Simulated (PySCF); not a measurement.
Results of a calculation; reference values are marked as such.
C2H8AlGeO3

C2H8AlGeO3 is a small molecule (built as: Ge site whose three back bonds go to CH3, H, OAl(OH)2; end group CH2), neutral, doublet. The structure, one conformer, was relaxed in the gas phase by PBE0-D3(BJ)/def2-SVP. No frequency run checks that it is a minimum.

SMILES: [CH2][GeH]([CH3])[O][Al]([OH])[OH]

```xyz
15

Ge    0.100    0.994    0.632
C     1.620    1.593   -0.427
O    -0.142   -0.725    0.334
Al   -0.351   -2.349   -0.050
O     0.039   -2.993   -1.571
O    -0.974   -3.469    1.060
C    -1.521    1.896    0.137
H     0.401    1.162    2.141
H     1.419    1.437   -1.497
H     1.809    2.663   -0.258
H     2.523    1.029   -0.148
H     0.400   -2.467   -2.284
H    -1.224   -3.233    1.954
H    -1.622    2.986    0.160
H    -2.410    1.339   -0.175
```
Atoms count from 1 in this order.

EPR values by unrestricted B3LYP, IGLO-III on Al C O, def2-TZVP-core on Ge, pcH-1 on H (-core: s and p functions uncontracted, three tight s functions added).

(1) Predict g and the largest hyperfine couplings. Where does the spin sit?

(2) How do the isotropic couplings move with BHandHLYP?

Results:

(1) g = 2.0009, 2.0027, 2.0031. The spin sits on C7 (108 %, bonded to 1 Ge + 2 H) by Mulliken populations.
```json
{"atom": "C7", "isotope": "13C", "isotropic (MHz)": "84.1", "dipolar, principal values (MHz)": "-76.5, -75.5, 152.1"}
{"atom": "H15", "isotope": "1H", "isotropic (MHz)": "-59.5", "dipolar, principal values (MHz)": "-37.1, -0.6, 37.8"}
{"atom": "H14", "isotope": "1H", "isotropic (MHz)": "-58.9", "dipolar, principal values (MHz)": "-37.1, -0.8, 37.8"}
{"atom": "H8", "isotope": "1H", "isotropic (MHz)": "57.2", "dipolar, principal values (MHz)": "-2.7, -2.3, 5.0"}
{"atom": "C2", "isotope": "13C", "isotropic (MHz)": "23.8", "dipolar, principal values (MHz)": "-2.5, -2.3, 4.8"}
{"atom": "Ge1", "isotope": "73Ge", "isotropic (MHz)": "22.9", "dipolar, principal values (MHz)": "-0.9, -0.6, 1.5"}
```

(2) C7 84.1 to 107.3 MHz, H15 -59.5 to -69.1 MHz, H14 -58.9 to -68.2 MHz, H8 57.2 to 51.3 MHz.

Hyperfine couplings lack scalar relativity, which matters from Cu on.

Timing: of two timed runs behind this (inputs of 15 atoms), the shorter took 7.2 min of wall time and the longer 7.7 min, on one thread of Arm Neoverse N1. The hosts were shared with other jobs.
